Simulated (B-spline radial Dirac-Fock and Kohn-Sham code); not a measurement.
**At⁴⁺: scattering cross sections and density moments**

System: At⁴⁺ in the configuration [Xe] 4f14 5d10 6s2 6p1.

The computed values come from a B-spline atomic structure program: relativistic Hartree-Fock (Dirac-Fock) wave functions, averaged over the configuration.

```
Sum of ⟨r⟩                          : 40.18 bohr
Sum of ⟨r²⟩                         : 40.31 bohr²
Sum of ⟨1/r⟩                        : 683.90 per bohr
Langevin diamagnetic susceptibility : -31.9 × 10⁻⁶ cm³/mol
Lamb shielding (α²/3)Σ⟨1/r⟩         : 12140 ppm
```

Coherent scattering is the Thomson cross section weighted by f₀², without anomalous dispersion; incoherent scattering is Klein-Nishina weighted by S. The Lamb formula is the non-relativistic shielding expression. Electron correlation is left out.

| hν (keV) | coherent (b) | incoherent (b) | incoherent per electron (b) |
| --- | --- | --- | --- |
| 1 | 4264 | 0.6592 | 0.00814 |
| 2 | 4003 | 2.181 | 0.0269 |
| 10 | 1838 | 13.75 | 0.170 |
| 17.4793 | 1034 | 20.44 | 0.252 |
| 20 | 876.3 | 22.04 | 0.272 |
| 30 | 515.8 | 26.78 | 0.331 |
| 50 | 247.1 | 31.40 | 0.388 |
| 200 | 23.79 | 30.27 | 0.374 |

Incoherent scattering overtakes coherent scattering between 50 and 200 keV.
